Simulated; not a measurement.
Species: Rn. Configuration: [Hg] 6p5 6f1 (not the ground configuration).

Method: Dirac Kohn-Sham, PBE, spin-unpolarised, spherical densities, point nucleus; open shells fill j = l - 1/2 first; computed with a radial shooting solver on a logarithmic mesh with Libxc functionals.

Energy parts (hartree):
| part | energy |
|---|---|
| total | -23620.9750 |
| kinetic | 28041.2819 |
| electron-nucleus | -60208.9135 |
| Hartree | 8970.7999 |
| exchange-correlation | -424.1432 |

Orbitals (lengths in bohr, moments of r in powers of bohr; <r^-3> diverges for s and p1/2; r(max) is where P^2 peaks):
| orbital | occ. | eigenvalue (hartree) | <r^4> | r(max) | <r> | <r^-3> |
|---|---|---|---|---|---|---|
| 1s1/2 | 2 | -3618.462 | 2.778e-07 | 0.009112 | 0.01503 | - |
| 2s1/2 | 2 | -658.4695 | 0.00003899 | 0.05362 | 0.06249 | - |
| 2p1/2 | 2 | -633.3622 | 0.00002274 | 0.03889 | 0.05102 | - |
| 2p3/2 | 4 | -532.2382 | 0.00003892 | 0.04708 | 0.06045 | 27700 |
| 3s1/2 | 2 | -161.6723 | 0.001397 | 0.1510 | 0.1625 | - |
| 3p1/2 | 2 | -150.3237 | 0.001201 | 0.1403 | 0.1532 | - |
| 3p3/2 | 4 | -127.4507 | 0.001780 | 0.1568 | 0.1703 | 6674 |
| 3d3/2 | 4 | -109.1074 | 0.001149 | 0.1213 | 0.1475 | 1178 |
| 3d5/2 | 6 | -104.3211 | 0.001290 | 0.1257 | 0.1526 | 940.4 |
| 4s1/2 | 2 | -38.75480 | 0.02962 | 0.3379 | 0.3564 | - |
| 4p1/2 | 2 | -33.75974 | 0.03081 | 0.3347 | 0.3563 | - |
| 4p3/2 | 4 | -28.01062 | 0.04452 | 0.3674 | 0.3915 | 1689 |
| 4d3/2 | 4 | -19.95069 | 0.04927 | 0.3569 | 0.3924 | 274.6 |
| 4d5/2 | 6 | -18.88016 | 0.05480 | 0.3666 | 0.4034 | 213.7 |
| 4f5/2 | 6 | -8.36047 | 0.07014 | 0.3187 | 0.4044 | 49.65 |
| 4f7/2 | 8 | -8.10175 | 0.07409 | 0.3230 | 0.4102 | 46.83 |
| 5s1/2 | 2 | -7.66736 | 0.6232 | 0.7207 | 0.7695 | - |
| 5p1/2 | 2 | -5.86018 | 0.7966 | 0.7491 | 0.8115 | - |
| 5p3/2 | 4 | -4.65890 | 1.186 | 0.8229 | 0.8955 | 349.6 |
| 5d3/2 | 4 | -2.07517 | 2.596 | 0.9206 | 1.057 | 42.59 |
| 5d5/2 | 6 | -1.91264 | 2.970 | 0.9475 | 1.092 | 32.52 |
| 6s1/2 | 2 | -1.07306 | 21.47 | 1.643 | 1.842 | - |
| 6p1/2 | 2 | -0.64168 | 42.86 | 1.862 | 2.155 | - |
| 6p3/2 | 3 | -0.49713 | 71.71 | 2.098 | 2.444 | 40.22 |
| 6f5/2 | 1 | -0.01345 | 1175000 | 32.30 | 28.82 | 0.001212 |
| 6f7/2 | 0 | -0.01345 | 1175000 | 32.31 | 28.81 | 0.001120 |

The highest occupied level is 6f5/2 at -0.366 eV. The density falls to 0.001 e/bohr^3 at r = 4.27 bohr. Summed over all electrons, <r^2> = 1003 bohr^2, which gives a Langevin (diamagnetic) susceptibility term of -795 x 10^-6 cm^3/mol.

The calculation behind this took 0.37 s of wall time on one thread (processor not recorded).
